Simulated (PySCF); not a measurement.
# Atomic charges by several schemes

C₅H₁₀Cl₂Si.
Z-matrix (Å and degrees, GFN2-xTB geometry), rows numbered from 1:
```
C 
C   1  1.3243
Si  2  1.8789  1  124.66
C   3  1.9315  2  106.49  1   107.74
C   4  1.5148  3  113.19  2  -171.62
Cl  4  1.8075  3  105.82  2    70.25
C   4  1.5141  3  112.56  2   -44.04
Cl  7  1.7750  4  109.32  3   -55.56
H   1  1.0777  2  121.67  3     0.76
H   1  1.0799  2  122.52  3  -179.02
H   2  1.0841  1  118.43  3   179.23
H   3  1.4640  2  111.27  1  -137.57
H   3  1.4620  2  112.62  1   -11.45
H   5  1.0868  4  110.48  3   -54.09
H   5  1.0900  4  111.24  3  -174.79
H   5  1.0880  4  109.16  3    65.27
H   7  1.0923  4  112.22  3  -174.56
H   7  1.0905  4  111.24  3    61.98
```

Density: PBE0/pcSseg-1 (PySCF); schemes: Mulliken, IAO, Hirshfeld and ESP-fitted. Isolated species at its GFN2-xTB geometry (one conformer only).

Give the atomic charges in each scheme.

In e:

| atom | environment | Mulliken | IAO | Hirshfeld | ESP-fitted |
| --- | --- | --- | --- | --- | --- |
| C1 | terminal =CH2 carbon | -0.123 | -0.265 | -0.075 | -0.300 |
| C2 | alkene CH carbon | -0.509 | -0.427 | -0.139 | -0.253 |
| Si3 | SiH2 silicon | +0.752 | +0.744 | +0.307 | +0.372 |
| C4 | sp3 C–Cl carbon | -0.709 | -0.195 | -0.035 | -0.007 |
| C5 | methyl carbon | -0.127 | -0.420 | -0.132 | -0.582 |
| Cl6 | alkyl chlorine | -0.084 | -0.122 | -0.042 | -0.111 |
| C7 | sp3 C–Cl carbon | -0.071 | -0.238 | -0.047 | -0.570 |
| Cl8 | alkyl chlorine | -0.146 | -0.101 | -0.026 | -0.053 |
| H9 | vinylic hydrogen | +0.123 | +0.150 | +0.043 | +0.160 |
| H10 | vinylic hydrogen | +0.122 | +0.152 | +0.051 | +0.161 |
| H11 | vinylic hydrogen | +0.138 | +0.158 | +0.041 | +0.149 |
| H12 | Si–H hydrogen | -0.053 | -0.113 | -0.077 | -0.070 |
| H13 | Si–H hydrogen | -0.053 | -0.115 | -0.078 | -0.043 |
| H14 | methyl hydrogen | +0.134 | +0.153 | +0.044 | +0.194 |
| H15 | methyl hydrogen | +0.124 | +0.147 | +0.041 | +0.203 |
| H16 | methyl hydrogen | +0.134 | +0.156 | +0.038 | +0.202 |
| H17 | methylene hydrogen | +0.167 | +0.164 | +0.047 | +0.289 |
| H18 | methylene hydrogen | +0.181 | +0.172 | +0.038 | +0.262 |

Mean size of the charges over all atoms: IAO 0.222 e, ESP-fitted 0.221 e, Mulliken 0.208 e, Hirshfeld 0.072 e. Each set sums to the total charge, 0, to within 0.001 e. The Hirshfeld scheme weights the molecular density at each point by an atom's share of the summed free-atom densities. The Mulliken scheme gives each basis function's population to the atom it is centred on and halves the overlap population of two atoms between them.

Lowest charge. The schemes don't all agree: Mulliken C4 (-0.709); IAO C2 (-0.427); Hirshfeld C2 (-0.139); ESP-fitted C5 (-0.582).

Highest charge. All schemes agree: Mulliken Si3 (+0.752); IAO Si3 (+0.744); Hirshfeld Si3 (+0.307); ESP-fitted Si3 (+0.372).

How many electrons does the Mulliken scheme count on Si3?

Z − q = 14 − (+0.752) = 13.248.

Sum the charges by element, for elements with more than one atom.

| element | atoms | Mulliken | IAO | Hirshfeld | ESP-fitted |
| --- | --- | --- | --- | --- | --- |
| C | 5 | -1.539 | -1.545 | -0.429 | -1.714 |
| Cl | 2 | -0.230 | -0.223 | -0.068 | -0.165 |
| H | 10 | +1.017 | +1.025 | +0.189 | +1.506 |

How closely do the schemes follow one another over all atoms?

Correlation coefficient and root-mean-square difference: IAO with Hirshfeld 0.97, 0.178 e; Mulliken with IAO 0.86, 0.153 e; IAO with ESP-fitted 0.86, 0.146 e; Mulliken with Hirshfeld 0.82, 0.222 e; Hirshfeld with ESP-fitted 0.76, 0.207 e; Mulliken with ESP-fitted 0.57, 0.262 e.

The run behind these numbers computed NMR shieldings as well. On Arm Neoverse V1, one thread, shared host with 32 logical CPUs at a one-minute load of 10, this took 36 s and 0.86 GiB of memory at its peak.
